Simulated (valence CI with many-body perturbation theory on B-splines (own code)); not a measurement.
Hs¹⁰³⁺: E2, E3, M1, M2 decay

Method: valence CI with perturbative core correlation (CI+MBPT): three valence electrons over a frozen Dirac-Fock core [He], a basis of 11 s, 11 p, 10 d, 8 f, 5 g, 2 h functions for each j, with the one-electron correlation potential Σ1, the two-electron term Σ2, the three-electron term Σ3, Breit, model QED; selected CI, second order for the rest, scaled by the run's own slope (own B-spline code, finite nucleus).

No measured spectrum was set against this ion. As an estimate, large intervals hold to a few tenths of a per cent, small ones and those within an open d or f shell to about a per cent.

Lines 51 to 100 of 120 in falling wavelength, among levels below 43376 eV, chosen from the decays that carry over 1 % of a level's rate. Wavelengths and rates use the calculated energies. Electric multipoles are in the length gauge with retardation, E1 and E2 with the static RPA response of the core. M1 uses the relativistic operator with retardation. Weak lines are less certain than strong ones. Lines between different terms over intervals too small for the method are left out, as are lines whose strength nearly cancels. The highest levels of a list are the least certain.

Levels are named by their leading jj configuration (3d3/2^4 stands for four electrons in 3d with j = 3/2), which in mixed levels can hold well under half, so a name can repeat and another be missing. Letters in brackets count levels of one name in rising energy.

```tsv
λ vac (Å)	Upper	Lower	Type	A (s⁻¹)	Branch %
0.4031	(2s 2p3/2 3p3/2) J=7/2	(2s 2p1/2 2p3/2) J=3/2 [a]	E2	1.21e+13	9.0
0.4031	(2s^2 3p3/2) J=3/2	(2s^2 2p1/2) J=1/2	E2	1.98e+13	12.0
0.4031	(2s^2 3p3/2) J=3/2	(2s^2 2p1/2) J=1/2	M1	2.35e+12	1.4
0.4029	(2s 2p3/2 3p3/2) J=5/2 [a]	(2s 2p1/2 2p3/2) J=5/2	E2	1.18e+13	1.0
0.4026	(2s 2p3/2 3p3/2) J=1/2 [b]	(2s 2p1/2 2p3/2) J=3/2 [b]	E2	1.73e+13	2.0
0.3980	(2s 2p1/2 3d3/2) J=3/2 [a]	(2s^2 2p1/2) J=1/2	E2	4.16e+13	1.5
0.3980	(2p1/2 2p3/2 3d3/2) J=5/2 [a]	(2s 2p1/2 2p3/2) J=1/2	E2	4.19e+13	2.5
0.3977	(2p1/2 2p3/2 3d3/2) J=7/2	(2s 2p1/2 2p3/2) J=3/2 [b]	E2	8.60e+13	7.2
0.3975	(2s 2p1/2 3d3/2) J=5/2	(2s^2 2p1/2) J=1/2	E2	1.22e+14	8.3
0.3973	(2p1/2^2 3d3/2) J=3/2	(2s 2p1/2^2) J=1/2	E2	1.60e+14	10.1
0.3971	(2s 2p3/2 3d3/2) J=7/2	(2s^2 2p3/2) J=3/2	E2	1.17e+14	1.3
0.3961	(2p1/2 2p3/2 3d3/2) J=5/2 [a]	(2s 2p1/2 2p3/2) J=5/2	E2	5.05e+13	3.0
0.3959	(2p1/2 2p3/2 3d3/2) J=7/2	(2s 2p1/2 2p3/2) J=5/2	E2	6.28e+13	5.3
0.3956	(2p1/2 2p3/2 3d3/2) J=5/2 [a]	(2s 2p1/2 2p3/2) J=3/2 [a]	E2	5.98e+13	3.6
0.3956	(2p1/2 2p3/2 3d3/2) J=3/2 [b]	(2s 2p1/2 2p3/2) J=5/2	E2	1.34e+14	1.2
0.3956	(2p1/2 2p3/2 3d3/2) J=3/2 [a]	(2s 2p1/2 2p3/2) J=3/2 [a]	E2	1.17e+14	3.0
0.3955	(2p1/2 2p3/2 3d3/2) J=7/2	(2s 2p1/2 2p3/2) J=3/2 [a]	E2	1.29e+13	1.1
0.3954	(2p1/2 2p3/2 3d3/2) J=1/2 [a]	(2s 2p1/2 2p3/2) J=3/2 [a]	E2	1.45e+14	4.8
0.3953	(2p1/2 2p3/2 3d3/2) J=1/2 [b]	(2s 2p1/2 2p3/2) J=5/2	E2	1.56e+14	1.4
0.3949	(2s 2p3/2 3d5/2) J=9/2	(2s 2p1/2 2p3/2) J=5/2	M2	1.43e+12	16.4
0.3949	(2s 2p3/2 3d5/2) J=9/2	(2s 2p1/2 2p3/2) J=5/2	E3	2.04e+11	2.3
0.3949	(2s 2p3/2 3d3/2) J=1/2 [b]	(2s^2 2p3/2) J=3/2	E2	1.17e+14	1.1
0.3944	(2s 2p3/2 3d5/2) J=9/2	(2s 2p1/2 2p3/2) J=3/2 [a]	E3	4.35e+11	5.0
0.3904	(2p1/2 2p3/2 3d5/2) J=3/2 [a]	(2s 2p1/2 2p3/2) J=1/2	E2	6.82e+13	1.1
0.3903	(2p1/2 2p3/2 3d5/2) J=5/2 [a]	(2s 2p1/2 2p3/2) J=3/2 [b]	E2	7.39e+13	1.1
0.3899	(2s 2p1/2 3d5/2) J=5/2 [b]	(2s^2 2p1/2) J=1/2	E2	1.66e+14	2.2
0.3898	(2p1/2^2 3d5/2) J=5/2	(2s 2p1/2^2) J=1/2	E2	1.60e+14	2.1
0.3898	(2s 2p1/2 3d5/2) J=3/2	(2s^2 2p1/2) J=1/2	E2	1.96e+14	2.6
0.3897	(2p1/2 2p3/2 3d5/2) J=1/2	(2s 2p1/2 2p3/2) J=3/2 [b]	E2	1.36e+14	1.5
0.3896	(2s 2p3/2 3d5/2) J=5/2 [a]	(2s^2 2p3/2) J=3/2	E2	1.01e+14	1.5
0.3894	(2s 2p3/2 3d5/2) J=3/2 [a]	(2s^2 2p3/2) J=3/2	E2	1.94e+14	2.9
0.3890	(2s 2p3/2 3d5/2) J=1/2	(2s^2 2p3/2) J=3/2	E2	1.98e+14	2.4
0.3889	(2p1/2 2p3/2 3d5/2) J=7/2 [a]	(2s 2p1/2 2p3/2) J=5/2	E2	1.18e+13	1.4
0.3888	(2p1/2 2p3/2 3d5/2) J=9/2	(2s 2p1/2 2p3/2) J=5/2	E2	1.68e+14	22.4
0.3884	(2p1/2 2p3/2 3d5/2) J=7/2 [a]	(2s 2p1/2 2p3/2) J=3/2 [a]	E2	1.52e+14	18.6
0.3879	(2s 2p3/2 3d5/2) J=7/2 [b]	(2s^2 2p3/2) J=3/2	E2	1.22e+14	4.0
0.3808	(2p1/2^2 5f5/2) J=5/2	(2p1/2^2 2p3/2) J=3/2	E2	1.10e+13	1.2
0.3806	(2s 2p1/2 5f7/2) J=7/2 [a]	(2s 2p1/2 2p3/2) J=3/2 [b]	E2	1.36e+13	1.5
0.3805	(2s^2 5p3/2) J=3/2	(2s^2 2p3/2) J=3/2	E2	2.66e+12	1.4
0.3802	(2s 2p1/2 5f7/2) J=5/2	(2s 2p1/2 2p3/2) J=1/2	E2	3.22e+13	3.6
0.3801	(2p1/2^2 5f7/2) J=7/2	(2p1/2^2 2p3/2) J=3/2	E2	4.62e+13	5.2
0.3801	(2s 2p1/2 5f7/2) J=7/2 [b]	(2s 2p1/2 2p3/2) J=3/2 [b]	E2	2.69e+13	3.0
0.3801	(2s 2p1/2 5f7/2) J=5/2	(2s 2p1/2 2p3/2) J=3/2 [b]	E2	1.04e+13	1.2
0.3787	(2s^2 5f5/2) J=5/2	(2s^2 2p3/2) J=3/2	E2	1.09e+13	1.1
0.3785	(2s 2p1/2 5f7/2) J=7/2 [a]	(2s 2p1/2 2p3/2) J=3/2 [a]	E2	3.16e+13	3.5
0.3785	(2s 2p1/2 5f7/2) J=9/2	(2s 2p1/2 2p3/2) J=5/2	E2	4.37e+13	4.8
0.3785	(2s 2p1/2 5f7/2) J=7/2 [b]	(2s 2p1/2 2p3/2) J=5/2	E2	9.75e+12	1.1
0.3781	(2s^2 5f7/2) J=7/2	(2s^2 2p3/2) J=3/2	E2	4.41e+13	4.8
0.3780	(2s 2p1/2 5f7/2) J=7/2 [b]	(2s 2p1/2 2p3/2) J=3/2 [a]	E2	9.12e+12	1.0
0.3243	(2s 2p1/2 4p3/2) J=5/2	(2s 2p1/2^2) J=1/2	E2	7.68e+12	2.9
```

The run behind this took 88 s of wall time on one thread of Arm Neoverse V1. The host was shared with other jobs, which can slow a run.
